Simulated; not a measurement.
Values are calculated unless marked as measured or tabulated.
All-electron atom: Ar IV in [Ne] 3s2 3p3.

Level of theory: scalar-relativistic Kohn-Sham, MS2 meta-GGA, spin-unpolarised, spherical densities, finite nucleus; meta-GGA in the generalised Kohn-Sham scheme; Fermi nuclear charge, rms radius 3.4274 fm (a radial shooting solver on a logarithmic mesh with Libxc functionals).

Energy parts (eV):
| part | energy |
|---|---|
| total | -14318.278 |
| kinetic | 14395.680 |
| electron-nucleus | -33474.037 |
| Hartree | 5565.189 |
| exchange-correlation | -805.110 |

Orbitals (lengths in bohr, moments of r in powers of bohr; r(max) is where P^2 peaks; r(90%) holds 90 % of the orbital's charge):
1s: occ. 2; eigenvalue (eV) -3180.456; r(max) 0.05606; <r^2> 0.009863; <r> 0.08562; r(90%) 0.153
2s: occ. 2; eigenvalue (eV) -350.3187; r(max) 0.3372; <r^2> 0.2001; <r> 0.4109; r(90%) 0.640
2p: occ. 6; eigenvalue (eV) -280.0047; r(max) 0.2815; <r^2> 0.1747; <r> 0.3753; r(90%) 0.620
3s: occ. 2; eigenvalue (eV) -66.7410; r(max) 1.137; <r^2> 1.911; <r> 1.294; r(90%) 1.91
3p: occ. 3; eigenvalue (eV) -50.0822; r(max) 1.202; <r^2> 2.266; <r> 1.398; r(90%) 2.11

The highest occupied level is 3p at -50.082 eV. The density falls to 0.001 e/bohr^3 at r = 2.97 bohr.

Timing: the calculation behind this took 0.07 s (wall time) on one thread (processor not recorded).
